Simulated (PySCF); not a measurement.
C2H5AlFN (SMILES CC#N.[F][AlH2]), singlet, at a GFN2-xTB geometry (such geometries of metal compounds can be far from the true shape). Base run: PySCF with CAMB3LYP/6-31G, TDA.

PySCF was given this input:
```python
from pyscf import gto, scf, dft, tdscf

mol = gto.M(
    atom='''
Al   -1.075807   -0.028832   -1.182424
H    -1.329015   -1.250406   -2.079200
H    -2.227025    0.595130   -0.352749
F     0.081249    1.054930   -1.686691
C     1.405170   -0.097168    2.416501
C     0.615645   -0.441540    1.285086
N    -0.019462   -0.745248    0.380274
H     1.134322    0.905619    2.747513
H     2.459822   -0.113051    2.141100
H     1.227487   -0.807864    3.223631
''',
    basis='6-31g',
    charge=0,
    spin=0,
    verbose=4,
)

mf = dft.RKS(mol)
mf.xc = 'camb3lyp'
mf.kernel()
td = mf.TDA()
td.nstates = 5
td.kernel()
td.analyze()
```

Each row names what was changed in the base input (with any setting that the change needs).

```tsv
change	first excitation (eV)	oscillator strength of the first	second (eV)	core-seconds (rough)
base	6.02	0.005	6.38	30
functional = wb97x	6.58	0.004	6.94	40
guess vectors = 13 for 5 states	6.02	0.005	6.38	30
basis = def2-SVP	5.91	0.004	6.23	70
functional = lc_wpbe	6.89	0.003	7.24	40
states = triplets	5.84	-	6.04	40
functional = pbe0	5.22	0.005	5.56	20
nstates = 2	6.02	0.005	6.38	30
basis = cc-pVDZ	6.00	0.003	6.31	80
conv_tol = 1e-3	6.02	0.005	6.38	30
functional = m062x	6.07	0.005	6.46	60
```

An iterative solver can miss low states, so a row lists the states that it found.
